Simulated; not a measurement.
Pu LXXIII, configuration [Ar] 3d4. All-electron calculation, scalar-relativistic Kohn-Sham, PBE, spin-unpolarised, spherical densities, point nucleus. Program: a radial shooting solver on a logarithmic mesh with Libxc functionals.

Unscreened Slater integrals over Kohn-Sham orbitals (eV). Empty in this configuration: 4s.

F0(3d,3d): 195.80
F2(3d,3d): 101.27
F4(3d,3d): 65.528
F0(3d,3p): 182.36
F2(3d,3p): 87.451
G1(3d,3p): 93.157
G3(3d,3p): 62.486
F0(3d,3s): 184.44
G2(3d,3s): 76.599
F0(3d,2p): 247.69
F2(3d,2p): 75.017
G1(3d,2p): 70.897
G3(3d,2p): 40.792
F0(3d,4s): 115.15
G2(3d,4s): 11.596
F0(3p,3p): 174.84
F2(3p,3p): 86.939
F0(3p,3s): 176.19
G1(3p,3s): 114.79
F0(3p,2p): 232.23
F2(3p,2p): 59.430
G0(3p,2p): 24.160
G2(3p,2p): 26.633
F0(3p,4s): 112.91
G1(3p,4s): 12.119
F0(3s,3s): 177.97
F0(3s,2p): 232.25
G1(3s,2p): 24.593
F0(3s,4s): 113.32
G0(3s,4s): 9.3262
F0(2p,2p): 480.67
F2(2p,2p): 225.50
F0(2p,4s): 130.69
G1(2p,4s): 7.4671
F0(4s,4s): 92.581

Derived for the open shells (J is the average intra-shell exchange parameter used in DFT+U). 3d: Racah B = F2/49 - 5 F4/441 = 1.324 eV, C = 35 F4/441 = 5.201 eV, C/B = 3.93, F4/F2 = 0.647, J = (F2 + F4)/14 = 11.91 eV.

Timing: the calculation behind this took 0.11 s of wall time on one thread (processor not recorded).
